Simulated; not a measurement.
Reaction (formal exchange of groups at a B–Si bond): `B[SiH2]C=N` + `NBO` → `BB(N)O` + `N=C[SiH3]`

Gas-phase electronic energies from the program, PBE0-D4/def2-TZVP geometries. CCSD(T)/CBS is the MP2 limit (def2-TZVPP, def2-QZVPP) plus CCSD(T) − MP2 in def2-TZVPP, frozen cores. This one scheme is used for every species. DFT in def2-TZVPP. Each species was taken in one conformer, which may not be the lowest.

```
   level  ΔE (kJ/mol)
PBE-QIDH         17.7
    BLYP         17.3
```

What does CCSD(T)/CBS give? (An estimate is asked.)

The calculation gave: +15.5 kJ/mol. The listed levels differ from it by 2.2, 1.8 kJ/mol.

Largest T1 diagnostic among the species: 0.014.

Leaving LDA and LC-ωPBE aside and taking each functional with its dispersion term where it has one, the values, not all of them listed here, spread over 7.2 kJ/mol, from CAM-B3LYP-D4 to PBE-D4. At CCSD(T), def2-SVP lies −4.0 kJ/mol from the extrapolated value and def2-TZVPP −0.3 kJ/mol.

CCSD(T)/CBS has its own doubt, a few kJ/mol and more with outer-core shells, so smaller differences from it don't rank the levels.

Wall times of runs on species here (7 to 10 atoms): PBE-D4/def2-TZVPP single point (4 runs), 1.5 to 2.6 s each; PBE0-D4/def2-TZVP vibrational analysis (4 runs), 52 s to 2 min each. They ran on 2 threads of Arm Neoverse V2 or Intel Xeon at 2.8 GHz (where recorded). Some hosts were shared, so the times are rough. The program was a development build.
